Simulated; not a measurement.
Reactions of C3H8Si, SMILES `C=CC[SiH3]`.

Calculated with an electronic-structure code (gas phase, PBE0-D4/def2-TZVP geometries, no zero-point term in ΔE). CCSD(T)/CBS adds triple-zeta CCSD(T) − MP2 to the extrapolated MP2 energy (def2 sets, frozen cores). This one scheme is used for every species. Functionals use def2-TZVPP. For Br outer-core shells are correlated without core-valence functions, which leaves a few kJ/mol of doubt a bond. Scalar relativity is left out up to krypton. Each species was taken in one conformer, which may not be the lowest.

| reaction | MP2/CBS(def2) (kcal/mol) | ωB97M-V (kcal/mol) | r2SCAN-D4 (kcal/mol) | B2PLYP (kcal/mol) |
| --- | --- | --- | --- | --- |
| `C=CC[SiH3]` + `C=CS` → `C=CCSC=C` + SiH₄ | 6.5 | 7.6 | 7.4 | 7.3 |
| `C=CC[SiH3]` → `C=CC` + `[SiH2]` | 60.2 | 54.1 | 59.8 | 53.6 |
| `C=CC[SiH3]` + `CC(=N)O` → `C/C(O)=N\[SiH3]` + `C=CC` | -12.5 | -11.9 | -12.3 | -12.9 |
| `C=CC[SiH3]` + `[OH][Zn][O][SiH3]` → `[SiH3][O][Zn][O][SiH3]` + `C=CC` | -26.5 | -26.1 | -25.8 | -27.7 |
| `C=CC[SiH3]` + `[OH][Al]([Cl])[Br]` → `[SiH3][O][Al]([Cl])[Br]` + `C=CC` | -26.8 | -26.4 | -26.1 | -28.1 |
| `C=CC[SiH3]` → `CC(C)[SiH]` | 25.8 | 22.7 | 25.6 | 27.0 |
| `C=CC[SiH3]` + `FCS` → `FCS[SiH3]` + `C=CC` | -14.3 | -13.5 | -14.2 | -13.9 |
| `C=CC[SiH3]` → `C=C(C)[SiH3]` | -0.7 | -0.4 | -0.4 | -0.5 |
| `C=CC[SiH3]` + `CS[Si]O` → `CS[Si]O[SiH3]` + `C=CC` | -23.0 | -22.6 | -22.6 | -24.3 |
| `C=CC[SiH3]` + `CN[SiH3]` → `C=CN(C)[SiH3]` + `C[SiH3]` | -4.3 | -4.2 | -5.7 | -4.3 |

(1) Give the CCSD(T)/CBS values in the same order. (An estimate is asked.)

Largest T1 diagnostic: 0.016, for `[OH][Zn][O][SiH3]`.

Answers

(1) Computed: 7.1, 55.1, -11.8, -26.7, -27.0, 25.6, -13.9, -0.6, -23.2, -3.6 kcal/mol.

Wall-clock times of runs on species here (3 to 14 atoms): PBE0-D4/def2-TZVPP single point (21 runs), 0.25 to 6 s each on 2 to 4 threads, plus one NVIDIA H100 GPU for 2 of the runs; PBE0-D4/def2-TZVP vibrational analysis (18 runs), 0.9 s to 3.9 min each on 2 to 4 threads, plus one NVIDIA H100 GPU for one of the runs. They ran on various AMD EPYC, Arm Neoverse and Intel Xeon processors (where recorded). Some hosts and some GPUs were shared with other jobs. The program was a development build.
